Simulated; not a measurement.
Consider the ligand exchange at a B–C bond: `BC(O)O` + `CN[SiH3]` → `BN(C)[SiH3]` + `OCO`.

Gas-phase electronic energies from the program, PBE0-D4/def2-TZVP geometries. CCSD(T)/CBS adds triple-zeta CCSD(T) − MP2 to the extrapolated MP2 energy (def2 sets, frozen cores). This one scheme is used for every species. DFT in def2-TZVPP. B3LYP here is the variant with VWN-RPA as its local correlation; programs differ in this. One conformer a species, not always the lowest. Close contacts that the SMILES don't draw, and that count in the energies: O···B 1.66 Å in `BC(O)O`.

`BC(O)O`:

```xyz
9

B    -1.099    0.117   -0.204
C     0.370    0.379    0.198
O     0.022   -1.106   -0.158
O     1.269    0.876   -0.673
H    -1.913   -0.017    0.666
H    -1.428    0.314   -1.333
H     0.700    0.376    1.239
H    -0.088   -1.609    0.656
H     2.166    0.671   -0.390
```

`CN[SiH3]`:

Z-matrix (Å, degrees):
```
C
N 1 1.447
H 1 1.093 2 109.5
H 1 1.094 2 110.9 3 -117.8
H 1 1.098 2 113.8 3 120.2
Si 2 1.716 1 123.0 3 -36.9
H 2 1.007 1 113.6 3 170.5
H 6 1.486 2 107.4 1 175.3
H 6 1.488 2 108.6 1 55.3
H 6 1.496 2 115.3 1 -64.3
```

`BN(C)[SiH3]`:

```xyz
12

B     0.193    1.190   -1.114
N     0.113    0.171   -0.165
C     1.303   -0.484    0.365
Si   -1.416   -0.404    0.465
H    -0.814    1.696   -1.517
H     1.271    1.541   -1.508
H     2.195   -0.053   -0.090
H     1.372   -0.359    1.450
H     1.290   -1.558    0.153
H    -1.550   -1.859    0.182
H    -2.520    0.352   -0.164
H    -1.436   -0.231    1.943
```

`OCO`:

Cartesian coordinates in Å:
```
O -0.459 0.981 -0.559
C -0.306 -0.270 0.042
O 0.998 -0.506 0.484
H -0.257 1.653 0.100
H -0.619 -0.995 -0.717
H -0.935 -0.378 0.932
H 1.578 -0.486 -0.283
```

CCSD(T)/CBS gives -159.9 kJ/mol.

(1) Another level gave -139.2 kJ/mol. Which?
A. r2SCAN-D4/def2-TZVPP
B. HF/def2-TZVPP
C. B3LYP-D4/def2-TZVPP
D. PBE/def2-TZVPP

Largest T1 diagnostic among the species: 0.013.

Answers

(1) D. PBE -139.2, B3LYP-D4 -159.1, r2SCAN-D4 -146.4, HF/def2-TZVPP -184.5 kJ/mol.

From PBE to PBE0 (25 % exact exchange), in def2-TZVPP and without D4, ΔE moves by −9.3 kJ/mol. In def2-TZVPP, CCSD(T) changes the Hartree–Fock value by +24.8 kJ/mol (the triples alone add +3.9 kJ/mol) and MP2 changes it by +25.1 kJ/mol.

CCSD(T)/CBS has its own doubt, a few kJ/mol and more with outer-core shells, so smaller differences from it don't rank the levels.

Wall times of runs on species here (7 to 12 atoms): PBE0-D4/def2-TZVPP single point (4 runs), 1 to 5.5 s each; B3LYP-D4/def2-TZVPP single point (4 runs), 1.3 to 8 s each; r2SCAN-D4/def2-TZVPP single point (4 runs), 1.9 to 9 s each; PBE0-D4/def2-TZVP relaxation (4 runs), 6 to 52 s each; CCSD(T)/def2-TZVPP single point (4 runs), 12 s to 11 min each; PBE0-D4/def2-TZVP vibrational analysis (3 runs), 98 s to 3.8 min each. They ran on 2 threads of AMD EPYC 7R13 or Arm Neoverse V1 (where recorded). Some hosts were shared, so the times are rough. The program was a development build.
